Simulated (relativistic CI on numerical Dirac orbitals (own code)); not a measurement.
**Hs2+: what numerical and physical settings do to a radial Dirac CI calculation**

Reference input:

```
atom Hs  Z=108  charge=2  electrons=106
nucleus A=269  rms_radius_fm=5.9666
hamiltonian dirac-coulomb  breit=on  qed=on  c_scale=1
orbitals kli  potential=per-configuration
slater_scale 1
correlation none
mixing on
grid step=0.0125 r_max=131.3
scf mixing=0.4 start=green max_iterations=150 tolerance=2e-08 node_fill=0.05
configurations
  [Rn] 5f14 6d5 7s
  [Rn] 5f14 6d4 7s2
  [Rn] 5f14 6d6
  [Rn] 5f14 6d5 7p
  [Rn] 5f14 6d5 8s
end
```

Computed lowest total energy -42718.29776 Ha, first excitation 7487.2 cm⁻¹, 65 SCF steps. Runs with settings changed; * marks those that are bad on purpose:

```tsv
Changed	Outcome	Lowest level	ΔE (Ha)	First excitation (cm⁻¹)	SCF steps	Message
nuclear radius 7.7566 fm, SCF mixing 0.7	converged	6d5 7s 7S_3	37.1	7784.3	60	
SCF mixing 0.1	converged	6d5 7s 7S_3	3.26e-09	7487.2	94	
end of the grid at 91.91 bohr	converged	6d5 7s 7S_3	2.18e-11	7487.2	65	
iteration limit 20	converged	6d5 7s 7S_3	0	7487.2	65	
SCF tolerance 0.05 *	converged	6d5 7s 7S_3	0.0556	6893.0	25	
end of the grid at 3.94 bohr *	not converged				13	orbital 5d5/2 not found
```

With so few configurations and no correlation, terms lie too far apart (by 10 to 50 % near neutrality), their order can be wrong, and levels of other configurations are missing.
